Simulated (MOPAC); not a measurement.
MOPAC input (AM1):

```
AM1 FORCE THERMO(298,298) PRECISE LET CHARGE=1 GEO-OK AUX(PRECISION=9) THREADS=1
H2ClSi

Si   -0.94833180 1    0.01614837 1   -0.05880604 1
Cl    0.98209184 1   -0.01672329 1    0.06089950 1
H    -1.65696314 1    1.27591690 1   -0.08832794 1
H    -1.69749937 1   -1.21879597 1   -0.11968222 1
```

Output:

```
 *******************************************************************************
 **                                                                           **
 **                              MOPAC v23.2.5                                **
 **                                                                           **
 *******************************************************************************
 ** MOPAC's Digital Object Identifier: https://doi.org/10.5281/zenodo.6511958 **
 **                                                                           **
 ** Please cite the open-source release paper for use of this MOPAC version:  **
 ** J. E. Moussa and J. J. P. Stewart (2026)                                  **
 ** MOPAC: An open-source semiempirical molecular orbital program             **
 ** J. Open Source Softw., 11(119), 8025, https://doi.org/10.21105/joss.08025 **
 *******************************************************************************

                              AM1 CALCULATION RESULTS

 *******************************************************************************
 *  AM1        - The AM1 Hamiltonian to be used
 *  GEO-OK     - OVERRIDE INTERATOMIC DISTANCE AND OTHER SAFETY CHECKS
 *
 *
 *
 *                 CHARGE ON SYSTEM = +1
 *
 *
 *
 *  LET        - OVERRIDE SOME SAFETY CHECKS
 *  PRECISE    - TIGHTER CRITERIA TO BE USED
 *  FORCE      - FORCE CALCULATION SPECIFIED
 *  AUX        - OUTPUT AUXILIARY INFORMATION
 *  THERMO     - THERMODYNAMIC QUANTITIES TO BE CALCULATED
 *******************************************************************************
AM1 FORCE THERMO(298,298) PRECISE LET CHARGE=1 GEO-OK AUX(PRECISION=9) THREADS=1
 H2ClSi

   ATOM   CHEMICAL          X               Y               Z
  NUMBER   SYMBOL      (ANGSTROMS)     (ANGSTROMS)     (ANGSTROMS)

     1      Si         -0.94833180  *   0.01614837  *  -0.05880604  *
     2      Cl          0.98209184  *  -0.01672329  *   0.06089950  *
     3       H         -1.65696314  *   1.27591690  *  -0.08832794  *
     4       H         -1.69749937  *  -1.21879597  *  -0.11968222  *

          CARTESIAN COORDINATES

    NO.       ATOM           X           Y           Z

     1        Si         -0.9483      0.0161     -0.0588
     2        Cl          0.9821     -0.0167      0.0609
     3         H         -1.6570      1.2759     -0.0883
     4         H         -1.6975     -1.2188     -0.1197

  H: (AM1): M.J.S. DEWAR ET AL, J. AM. CHEM. SOC. 107 3902-3909 (1985)
 Si: (AM1): M.J.S.DEWAR, C. JIE, ORGANOMETALLICS, 6, 1486-1490 (1987).
 Cl: (AM1): M.J.S. DEWAR AND E. G. ZOEBISCH, THEOCHEM, 180, 1 (1988).

           Empirical Formula: H2 Si Cl  =     4 atoms

      MOLECULAR POINT GROUP   :   C2v

      RHF CALCULATION, NO. OF DOUBLY OCCUPIED LEVELS = 6

          HEAT OF FORMATION =     174.920435 KCALS/MOLE

          CARTESIAN COORDINATE DERIVATIVES

   NUMBER  ATOM         X            Y            Z

     1      Si     -0.004190    -0.000141    -0.000001
     2      Cl      0.004217     0.000002     0.000000
     3       H     -0.000053    -0.001335     0.000000
     4       H      0.000026     0.001475     0.000000

 DIPOLE           X         Y         Z       TOTAL
 POINT-CHG.     0.336     0.000     0.000     0.336
 HYBRID         0.242    -0.000    -0.000     0.242
 SUM            0.578     0.000     0.000     0.578

          GRADIENT NORM =   0.00627

          MOLECULAR WEIGHT =   65.55

          ROTATIONAL CONSTANTS IN CM(-1)

          A =    5.37260218   B =    0.25919093   C =    0.24726223

           PRINCIPAL MOMENTS OF INERTIA IN UNITS OF 10**(-40)*GRAM-CM**2

          A =        5.2103   B =      108.0005   C =      113.2108

          ORIENTATION OF MOLECULE IN FORCE CALCULATION

    NO.       ATOM         X         Y         Z

     1         Si      -1.0237   -0.0000    0.0000
     2         Cl       0.9107   -0.0000    0.0000
     3          H      -1.7541    1.2476    0.0000
     4          H      -1.7541   -1.2476   -0.0000

    FIRST DERIVATIVES WILL BE USED IN THE CALCULATION OF SECOND DERIVATIVES

    FOR POINT-GROUP C2v  THERE ARE   4 UNIQUE SYMMETRY FUNCTIONS.


(To convert to Hartree/Bohr^2, multiply by (10^(-21) x N x a0^2)/(4.184 x 627.51) =  0.0642)

           FORCE MATRIX IN MILLIDYNES/ANGSTROM

                 Si  1      Cl  2       H  3       H  4
 ------------------------------------------------------
    Si    1   6.275153
    Cl    2   2.972644   3.259058
     H    3   2.658137   0.190748   2.757655
     H    4   2.658069   0.190666   0.161619   2.757655

          HEAT OF FORMATION =     174.920435 KCALS/MOLE

          ZERO POINT ENERGY       9.757 KCAL/MOL

           NORMAL COORDINATE ANALYSIS (Total motion = 1 Angstrom)

   Root No.       1         2         3         4         5         6

                 1 B2      1 A1      1 B1      2 A1      3 A1      2 B2

                 492.5     581.4     591.4     787.5    2168.6    2203.9

           1   -0.0000    0.3112    0.0000   -0.0230    0.0169   -0.0000
           2   -0.0404   -0.0000    0.0000   -0.0000    0.0000   -0.0295
           3   -0.0000    0.0000   -0.0466    0.0000   -0.0000   -0.0000
           4    0.0000   -0.2584   -0.0000   -0.0055    0.0002   -0.0000
           5    0.0199    0.0000   -0.0000    0.0000   -0.0000   -0.0003
           6    0.0000   -0.0000    0.0101   -0.0000    0.0000   -0.0000
           7    0.4190    0.2089   -0.0000    0.4183   -0.2401   -0.2503
           8    0.2126   -0.0517   -0.0000    0.2469    0.4288    0.4156
           9    0.0000   -0.0000    0.4716    0.0000    0.0000    0.0000
          10   -0.4190    0.2089   -0.0000    0.4183   -0.2401    0.2503
          11    0.2126    0.0517   -0.0000   -0.2469   -0.4288    0.4156
          12    0.0000    0.0000    0.4716   -0.0000   -0.0000    0.0000

           MASS-WEIGHTED COORDINATE ANALYSIS (NORMAL COORDINATES)

   Root No.       1         2         3         4         5         6

                 1 B2      1 A1      1 B1      2 A1      3 A1      2 B2

                 492.5     581.4     591.4     787.5    2168.6    2203.9

           1   -0.0000    0.7246    0.0000   -0.1740    0.1275   -0.0000
           2   -0.3014   -0.0000    0.0000   -0.0000    0.0000   -0.2214
           3   -0.0000    0.0000   -0.3450    0.0000   -0.0000   -0.0000
           4    0.0000   -0.6760   -0.0000   -0.0471    0.0020   -0.0000
           5    0.1670    0.0000   -0.0000    0.0000   -0.0000   -0.0022
           6    0.0000   -0.0000    0.0842   -0.0000    0.0000   -0.0000
           7    0.5920    0.0921   -0.0000    0.5989   -0.3427   -0.3557
           8    0.3003   -0.0228   -0.0000    0.3536    0.6119    0.5907
           9    0.0000   -0.0000    0.6610    0.0000    0.0000    0.0000
          10   -0.5920    0.0921   -0.0000    0.5989   -0.3427    0.3557
          11    0.3003    0.0228   -0.0000   -0.3536   -0.6119    0.5907
          12    0.0000    0.0000    0.6610   -0.0000   -0.0000    0.0000

          DESCRIPTION OF VIBRATIONS

 VIBRATION          1    1B2         ATOM PAIR     ENERGY CONTRIBUTION    RADIAL
 FREQUENCY           492.55         Si1 -- H 3         +47.2% ( 92.6%)      6.8%
 TRANSITION DIPOLE   0.6779         Si1 -- H 4         +47.2% ( 92.6%)      6.8%
 TRAVEL (Ang.)       0.4587         Si1 -- Cl2          +5.6% ( 32.0%)      0.0%
 REDUCED MASS        0.6507
 EFFECTIVE MASS      3.9730
 FORCE CONSTANT      0.0930

 VIBRATION          2    1A1         ATOM PAIR     ENERGY CONTRIBUTION    RADIAL
 FREQUENCY           581.39         Si1 -- Cl2         +60.4% (104.7%)    100.0%
 TRANSITION DIPOLE   3.0809         Si1 -- H 3         +19.8% ( 60.0%)     22.5%
 TRAVEL (Ang.)       0.0875         Si1 -- H 4         +19.8% ( 60.0%)     22.5%
 REDUCED MASS       15.1450
 EFFECTIVE MASS     32.8731
 FORCE CONSTANT      3.0162

 VIBRATION          3    1B1         ATOM PAIR     ENERGY CONTRIBUTION    RADIAL
 FREQUENCY           591.36         Si1 -- H 4         +48.7% ( 55.6%)      0.0%
 TRANSITION DIPOLE   1.0774         Si1 -- H 3         +48.7% ( 55.6%)      0.0%
 TRAVEL (Ang.)       0.3812         Si1 -- Cl2          +2.5% ( 12.6%)      0.0%
 REDUCED MASS        0.7846
 EFFECTIVE MASS      2.4041
 FORCE CONSTANT      0.1616

 VIBRATION          4    2A1         ATOM PAIR     ENERGY CONTRIBUTION    RADIAL
 FREQUENCY           787.48         Si1 -- H 4         +49.3% ( 59.3%)      1.0%
 TRANSITION DIPOLE   0.6847         Si1 -- H 3         +49.3% ( 59.3%)      1.0%
 TRAVEL (Ang.)       0.4148         Si1 -- Cl2          +1.4% (  9.8%)    100.0%
 REDUCED MASS        0.4977
 EFFECTIVE MASS      1.4610
 FORCE CONSTANT      0.1818

 VIBRATION          5    3A1         ATOM PAIR     ENERGY CONTRIBUTION    RADIAL
 FREQUENCY          2168.60         Si1 -- H 3         +50.0% ( 70.7%)     98.4%
 TRANSITION DIPOLE   0.2602         Si1 -- H 4         +50.0% ( 70.7%)     98.4%
 TRAVEL (Ang.)       0.2506
 REDUCED MASS        0.4951
 EFFECTIVE MASS      1.1652
 FORCE CONSTANT      1.3719

 VIBRATION          6    2B2         ATOM PAIR     ENERGY CONTRIBUTION    RADIAL
 FREQUENCY          2203.86         Si1 -- H 4         +49.9% ( 70.8%)     98.6%
 TRANSITION DIPOLE   0.7715         Si1 -- H 3         +49.9% ( 70.8%)     98.6%
 TRAVEL (Ang.)       0.2418         Si1 -- Cl2          +0.3% (  5.1%)      0.0%
 REDUCED MASS        0.5232
 EFFECTIVE MASS      1.4791
 FORCE CONSTANT      1.4973

      SYMMETRY NUMBER FOR POINT-GROUP C2v =  2

          SYSTEM IS A GROUND STATE

 H2ClSi

          MOLECULE IS NOT LINEAR

          THERE ARE  6 GENUINE VIBRATIONS IN THIS SYSTEM
          THIS THERMODYNAMICS CALCULATION IS LIMITED TO
          MOLECULES WHICH HAVE NO INTERNAL ROTATIONS

                    CALCULATED THERMODYNAMIC PROPERTIES
                                          *
   TEMP. (K)   PARTITION FUNCTION   H.O.F.    ENTHALPY  HEAT CAPACITY ENTROPY
                                   KCAL/MOL   CAL/MOLE    CAL/K/MOL  CAL/K/MOL

 298.00  VIB.     0.1273D+01                   405.7419     4.0690     1.8415
         ROT.     0.4502D+04                   888.2803     2.9808    19.6977
         INT.     0.5732D+04                  1294.0222     7.0498    21.5391
         TRA.     0.5131D+27                  1480.4672     4.9680    38.4570
         TOT.                      174.920    2774.4894    12.0178    59.9961

   *: NOTE: HEATS OF FORMATION ARE RELATIVE TO THE
            ELEMENTS IN THEIR STANDARD STATE AT 298K
              (=  Standard Enthalpy of Formation).

            Hvib:  Zero-point energy is not included.
                   frequencies of less than zero cm-1 are not included.
            Hrot = (3/2)RT
            Htra = (3/2)RT + pV = (5/2)RT

            Heat capacity is Cp, not Cv

          For more information, see: HTTP://OpenMOPAC.net/Manual/thermochemistry.html

           FORCE CONSTANT IN CARTESIAN COORDINATES (Millidynes/A)

    ATOM   CHEMICAL       X               Y               Z
   NUMBER   SYMBOL  FORCE CONSTANT  FORCE CONSTANT  FORCE CONSTANT

      1      Si        4.512984        4.304353        0.689218
      2      Cl        3.255573        0.142399        0.051914
      3       H        0.877159        2.111356        0.090728
      4       H        0.877159        2.111356        0.090728

 **********************
 *                    *
 * JOB ENDED NORMALLY *
 *                    *
 **********************

 == MOPAC DONE ==
```

The dipole moment of an ion depends on the origin.
